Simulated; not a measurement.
Reaction (cleavage of the Ga–Si bond): `[OH][GaH][Si](F)(F)F` + CH₃OH → `C[O][GaH][OH]` + `F[SiH](F)F`

Program: an electronic-structure code. Geometries: PBE0-D4/def2-TZVP. ΔE: electronic, gas phase. CCSD(T)/CBS is the MP2 limit (def2-TZVPP, def2-QZVPP) plus CCSD(T) − MP2 in def2-TZVPP, frozen cores. This one scheme is used for every species. For Ga outer-core shells are correlated without core-valence functions, which leaves a few kJ/mol of doubt a bond. Scalar relativity is left out up to krypton. Each species was taken in one conformer, which may not be the lowest.

```tsv
species	CCSD(T)/CBS(def2) energy (Eh)
`[OH][GaH][Si](F)(F)F`	-2589.01542
CH₃OH	-115.61712
`C[O][GaH][OH]`	-2115.38867
`F[SiH](F)F`	-589.26725
```

Task: Work out ΔE.

Result: ΔE = (-2115.38867) + (-589.26725) − (-2589.01542) − (-115.61712) = -0.02338 Eh = -61.4 kJ/mol.

Largest T1 diagnostic among the species: 0.015.

At CCSD(T), def2-SVP lies −12.9 kJ/mol from the extrapolated value and def2-TZVPP −4.9 kJ/mol. From PBE to PBE0 (25 % exact exchange), in def2-TZVPP and without D4, ΔE moves by −5.7 kJ/mol. Leaving LDA and LC-ωPBE aside and taking each functional with its dispersion term where it has one, the values, not all of them listed here, spread over 25.7 kJ/mol, from B2PLYP to PBE-D4. LDA lies −6.3 kJ/mol from PBE without D4.

Wall-clock times of runs on species here (5 to 9 atoms): PBE-D4/def2-TZVPP single point (4 runs), 1.4 to 6.5 s each on 2 to 4 threads; PBE0-D4/def2-TZVP vibrational analysis (4 runs), 29 s to 5.5 min each on 2 to 4 threads, plus one NVIDIA H100 GPU for one of the runs. The processor was AMD EPYC 7R13 (where recorded). Some hosts and some GPUs were shared, so the times are rough. The program was a development build.
